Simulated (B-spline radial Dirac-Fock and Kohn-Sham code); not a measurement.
These are calculated numbers from an atomic code on a B-spline grid; the model is Dirac-Fock (average of configuration) total-energy differences with a finite nucleus, the Breit interaction including its frequency dependence, and self-energy and vacuum-polarisation corrections. Free neutral atoms.

**Question.** Order these X-ray lines by photon energy, lowest first.
A. Sc Kα2
B. Ag Lβ15
C. U Mα2
D. Hg Mα1
E. Ra Mβ
F. Pu Mζ1

**Answer.** D (2198.2 eV), F (2648.6 eV), E (2963.4 eV), C (3162.9 eV), B (3348.5 eV), A (4085.0 eV).
